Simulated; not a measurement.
Species: Al₂H₄ (charge 0, singlet). SMILES: [AlH2][AlH2]

Atoms: Al1, Al2, H3, H4, H5, H6. Bonds: Al1-Al2, Al1-H3, Al1-H4, Al2-H5, Al2-H6.

Optimised bond lengths (Å) and angles (degrees) at several levels: HF/def2-TZVP with the program; PBE/def2-TZVP with the program; r2SCAN/def2-TZVP with the program; B3LYP-D3(BJ)/def2-TZVP with the program; PBE0/def2-TZVP with the program; wB97X-V/def2-TZVP with the program; MP2/def2-TZVP with the program.

```json
[
 {"coordinate": "Al1-Al2", "HF/def2-TZVP": "2.625", "PBE/def2-TZVP": "2.595", "r2SCAN/def2-TZVP": "2.588", "B3LYP-D3(BJ)/def2-TZVP": "2.589", "PBE0/def2-TZVP": "2.590", "wB97X-V/def2-TZVP": "2.590", "MP2/def2-TZVP": "2.605"},
 {"coordinate": "Al1-H3", "HF/def2-TZVP": "1.587", "PBE/def2-TZVP": "1.606", "r2SCAN/def2-TZVP": "1.595", "B3LYP-D3(BJ)/def2-TZVP": "1.590", "PBE0/def2-TZVP": "1.596", "wB97X-V/def2-TZVP": "1.591", "MP2/def2-TZVP": "1.586"},
 {"coordinate": "Al2-Al1-H3", "HF/def2-TZVP": "122.0", "PBE/def2-TZVP": "122.0", "r2SCAN/def2-TZVP": "122.1", "B3LYP-D3(BJ)/def2-TZVP": "121.9", "PBE0/def2-TZVP": "122.0", "wB97X-V/def2-TZVP": "121.9", "MP2/def2-TZVP": "121.8"},
 {"coordinate": "H3-Al1-H4", "HF/def2-TZVP": "116.0", "PBE/def2-TZVP": "115.9", "r2SCAN/def2-TZVP": "115.9", "B3LYP-D3(BJ)/def2-TZVP": "116.1", "PBE0/def2-TZVP": "116.1", "wB97X-V/def2-TZVP": "116.1", "MP2/def2-TZVP": "116.3"}
]
```
